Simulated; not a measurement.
Cm XIV, 83 electrons, occupied as [Hg] 5f1 6p2.

All-electron calculation, scalar-relativistic Kohn-Sham, PBE, spin-polarised, spherical densities, point nucleus; open shells are filled with parallel spins first (spin-orbit coupling, left out, can overturn this in heavy ions). Program: a radial shooting solver on a logarithmic mesh with Libxc functionals.

Energy parts (hartree):
total: -31180.5212
kinetic: 37472.5385
electron-nucleus: -78950.3937
Hartree: 10798.4267
exchange-correlation: -501.0927

Orbitals (lengths in bohr, moments of r in powers of bohr; r(90%) holds 90 % of the orbital's charge):
| orbital | occ. | eigenvalue (hartree) | <1/r> | r(90%) | <r> | <r^4> |
|---|---|---|---|---|---|---|
| 1s up | 1 | -4748.640 | 133.4 | 0.0238 | 0.01278 | 1.547e-07 |
| 1s down | 1 | -4748.634 | 133.4 | 0.0238 | 0.01278 | 1.547e-07 |
| 2s up | 1 | -909.6223 | 31.43 | 0.0840 | 0.05363 | 0.00002075 |
| 2s down | 1 | -909.6191 | 31.43 | 0.0840 | 0.05363 | 0.00002075 |
| 2p up | 3 | -744.4110 | 25.51 | 0.0830 | 0.05065 | 0.00001985 |
| 2p down | 3 | -744.4061 | 25.51 | 0.0830 | 0.05065 | 0.00001985 |
| 3s up | 1 | -239.2977 | 11.53 | 0.204 | 0.1385 | 0.0007304 |
| 3s down | 1 | -239.2869 | 11.53 | 0.204 | 0.1385 | 0.0007304 |
| 3p up | 3 | -193.9437 | 9.880 | 0.215 | 0.1439 | 0.0009042 |
| 3p down | 3 | -193.9321 | 9.880 | 0.215 | 0.1439 | 0.0009041 |
| 3d up | 5 | -157.4086 | 9.118 | 0.203 | 0.1312 | 0.0007022 |
| 3d down | 5 | -157.3989 | 9.118 | 0.203 | 0.1312 | 0.0007021 |
| 4s up | 1 | -68.83795 | 5.045 | 0.426 | 0.2984 | 0.01440 |
| 4s down | 1 | -68.82769 | 5.045 | 0.426 | 0.2984 | 0.01439 |
| 4p up | 3 | -54.04820 | 4.381 | 0.466 | 0.3235 | 0.02047 |
| 4p down | 3 | -54.03838 | 4.381 | 0.466 | 0.3234 | 0.02046 |
| 4d up | 5 | -40.14643 | 3.957 | 0.494 | 0.3346 | 0.02531 |
| 4d down | 5 | -40.13559 | 3.958 | 0.494 | 0.3346 | 0.02529 |
| 4f up | 7 | -25.75815 | 3.622 | 0.503 | 0.3265 | 0.02689 |
| 4f down | 7 | -25.74464 | 3.622 | 0.502 | 0.3264 | 0.02684 |
| 5s up | 1 | -22.03576 | 2.327 | 0.855 | 0.6079 | 0.2359 |
| 5s down | 1 | -21.99815 | 2.328 | 0.854 | 0.6074 | 0.2350 |
| 5p up | 3 | -17.28816 | 2.007 | 0.964 | 0.6814 | 0.3790 |
| 5p down | 3 | -17.24348 | 2.010 | 0.962 | 0.6805 | 0.3761 |
| 5d up | 5 | -12.49779 | 1.718 | 1.11 | 0.7731 | 0.6563 |
| 5d down | 5 | -12.44041 | 1.723 | 1.11 | 0.7705 | 0.6463 |
| 5f up | 1 | -7.86587 | 1.359 | 1.39 | 0.9425 | 1.576 |
| 5f down | 0 | -7.78205 | 1.369 | 1.38 | 0.9361 | 1.538 |
| 6s up | 1 | -9.24772 | 1.145 | 1.63 | 1.180 | 3.196 |
| 6s down | 1 | -9.12285 | 1.149 | 1.64 | 1.178 | 3.191 |
| 6p up | 2 | -7.68092 | 0.9972 | 1.85 | 1.334 | 5.235 |
| 6p down | 0 | -7.55227 | 0.9953 | 1.86 | 1.337 | 5.294 |
| 6d up | 0 | -5.99757 | 0.8531 | 2.16 | 1.550 | 9.708 |
| 6d down | 0 | -5.88433 | 0.8451 | 2.18 | 1.560 | 9.924 |
| 6f up | 0 | -4.34155 | 0.7012 | 2.69 | 1.907 | 23.06 |
| 6f down | 0 | -4.25895 | 0.6920 | 2.71 | 1.922 | 23.65 |
| 7s up | 0 | -5.10803 | 0.6714 | 2.75 | 2.009 | 26.14 |
| 7s down | 0 | -5.03039 | 0.6702 | 2.76 | 2.013 | 26.43 |
| 7p up | 0 | -4.42336 | 0.6010 | 3.06 | 2.233 | 40.07 |
| 7p down | 0 | -4.34580 | 0.6000 | 3.08 | 2.243 | 41.03 |

The highest occupied level is 6p up at -209.01 eV. The configuration is held as typed, so some empty levels lie below it. For comparison, the ionisation energy in NIST's Atomic Spectra Database is 235 eV (theoretical). In exact Kohn-Sham theory the highest level is minus the ionisation energy, but local and semilocal functionals leave it too shallow, through self-interaction and a potential that decays too fast; potentials with the right tail come closer. Summed over all electrons, <r^2> = 23.04 bohr^2, which gives a Langevin (diamagnetic) susceptibility term of -18.2 x 10^-6 cm^3/mol. The density falls to 0.001 e/bohr^3 at r = 2.48 bohr. Spin moment in Bohr magnetons: 3.

Run time: the run behind this took 0.5 s of wall time on one thread (processor not recorded).
